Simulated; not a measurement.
Consider the hydrogenolysis of the Si–C bond: `C[Si](O)(F)S` + H₂ → `O[SiH](F)S` + CH₄.

Calculated with an electronic-structure code (gas phase, PBE0-D4/def2-TZVP geometries, no zero-point term in ΔE). CCSD(T)/CBS adds triple-zeta CCSD(T) − MP2 to the extrapolated MP2 energy (def2 sets, frozen cores). This one scheme is used for every species. DFT in def2-TZVPP. B3LYP here is the variant with VWN-RPA as its local correlation; programs differ in this. Each species was taken in one conformer, which may not be the lowest.

CCSD(T)/CBS gives -17.2 kJ/mol.

Question: Another level gave -16.8 kJ/mol. Which?
A. CAM-B3LYP-D4/def2-TZVPP
B. PBE0-D4/def2-TZVPP
C. B3LYP/def2-TZVPP
D. revPBE/def2-TZVPP

Answer: B. PBE0-D4 -16.8, B3LYP -29.6, revPBE -25.2, CAM-B3LYP-D4 -21.2 kJ/mol.

Largest T1 diagnostic among the species: 0.012.

In def2-TZVPP, CCSD(T) changes the Hartree–Fock value by +20.8 kJ/mol (the triples alone add +3.8 kJ/mol) and MP2 changes it by +25.0 kJ/mol. Leaving LDA and LC-ωPBE aside and taking each functional with its dispersion term where it has one, the values, not all of them listed here, spread over 14.1 kJ/mol, from B2PLYP to revPBE-D4. LDA lies +8.4 kJ/mol from PBE without D4. At CCSD(T), def2-SVP lies −10.6 kJ/mol from the extrapolated value and def2-TZVPP −2.1 kJ/mol.

CCSD(T)/CBS has its own doubt, a few kJ/mol and more with outer-core shells, so smaller differences from it don't rank the levels.

Wall times of runs on species here (2 to 10 atoms): CCSD(T)/def2-SVP single point (4 runs), 0.1 to 4.2 s each; PBE0-D4/def2-TZVPP single point (4 runs), 0.05 to 3.1 s each; LC-wPBE/def2-TZVPP single point (2 runs), 2.5 to 2.6 s each; PBE0-D4/def2-TZVP vibrational analysis (4 runs), 0.15 s to 2.2 min each. They ran on 2 to 4 threads of Arm Neoverse V1 or Arm Neoverse V2 (where recorded). Some hosts were shared, and the program was a development build.
